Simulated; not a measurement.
Consider the substitution at a C–Si bond: `CN(C)[SiH](C)C` + `[OH][Ge][SH]` → `C[O][Ge][SH]` + `C[SiH2]N(C)C`.

Program: an electronic-structure code. Geometries: PBE0-D4/def2-TZVP. ΔE: electronic, gas phase. CCSD(T)/CBS is the MP2 limit (def2-TZVPP, def2-QZVPP) plus CCSD(T) − MP2 in def2-TZVPP, frozen cores. DFT in def2-TZVPP. For Ge outer-core shells are correlated without core-valence functions, which leaves a few kJ/mol of doubt a bond. Scalar relativity is left out up to krypton. One conformer a species, not always the lowest.

| level | ΔE (kcal/mol) | difference from CCSD(T)/CBS |
| --- | --- | --- |
| PBE-D4 | 24.0 | -1.4 |
| revPBE-D4 | 23.8 | -1.6 |
| BLYP-D4 | 22.2 | -3.2 |
| r2SCAN-D4 | 25.1 | -0.3 |
| B97M-V | 24.6 | -0.8 |
| CAM-B3LYP-D4 | 23.5 | -1.9 |
| PBE | 23.7 | -1.7 |
| HF/def2-SVP | 19.0 | -6.4 |
| MP2/def2-SVP | 21.5 | -3.9 |
| MP2/def2-TZVPP | 26.2 | 0.8 |
| CCSD(T)/CBS | 25.4 | 0 |

Largest T1 diagnostic among the species: 0.015.

In def2-TZVPP, CCSD(T) changes the Hartree–Fock value by +2.1 kcal/mol (the triples alone add −0.1 kcal/mol) and MP2 changes it by +3.6 kcal/mol. At CCSD(T), def2-SVP lies −5.9 kcal/mol from the extrapolated value and def2-TZVPP −0.8 kcal/mol. From PBE to PBE0 (25 % exact exchange), in def2-TZVPP and without D4, ΔE moves by +1.0 kcal/mol.

CCSD(T)/CBS has its own doubt, a few kJ/mol and more with outer-core shells, so smaller differences from it don't rank the levels.

Wall-clock times of runs on species here (5 to 19 atoms): BLYP-D4/def2-TZVPP single point (4 runs), 1.6 to 7.5 s each on 2 to 4 threads, plus one NVIDIA H100 GPU for 2 of the runs; PBE0-D4/def2-TZVP vibrational analysis (3 runs), 52 to 93 s each on 2 to 4 threads, plus one NVIDIA H100 GPU for one of the runs. They ran on AMD EPYC 7R13 or Arm Neoverse V1 (where recorded). Some hosts and some GPUs were shared, and the program was a development build.
